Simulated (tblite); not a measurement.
All values are computed: GFN2-xTB (tblite) harmonic vibrations without scaling, gas phase. Errors from tens to a few hundred cm⁻¹ against measured bands are possible. Modes of hydrogen on phosphorus and silicon can be 10 to 20 % off. One conformer each. Thermal functions are those of the rigid rotor and harmonic oscillator, without mixing of conformers.

Question: Order these by their ideal-gas entropy at 298.15 K and 1 bar, highest first (J/(mol K)).
A. `C#C[SiH2-]`
B. `C[Si]1(C)CC[PH](=O)CC1`
C. `Cc1cccc(C2CC2)p1`
D. `C=C([O-])F`

Answer: B (458.0), C (413.6), A (280.2), D (275.0).

```tsv
SMILES	atoms	mass (u)	symmetry number	modes under 300 cm⁻¹	ZPE (kJ/mol)	S translation (J/(mol K))	S rotation	S vibration	S	Cp
C[Si]1(C)CC[PH](=O)CC1	24	162.06	1	11	519.8	172.3	125.9	159.8	458.0	200.2
Cc1cccc(C2CC2)p1	21	150.06	1	7	447.2	171.4	125.2	117.1	413.6	165.9
C#C[SiH2-]	6	55.00	1	2	78.8	158.8	92.9	28.4	280.2	72.6
C=C([O-])F	6	61.01	1	0	89.5	160.1	99.5	15.4	275.0	65.2
```

Entropies and Cp are for 298.15 K and 1 bar.

Timing: of two of the runs behind this (GFN2-xTB harmonic vibrations; inputs of 6 atoms), the shorter needed 0.04 s of wall time and the longer 0.13 s, on one thread of Arm Neoverse V2 or Intel Xeon. The hosts were shared, so the times are rough.
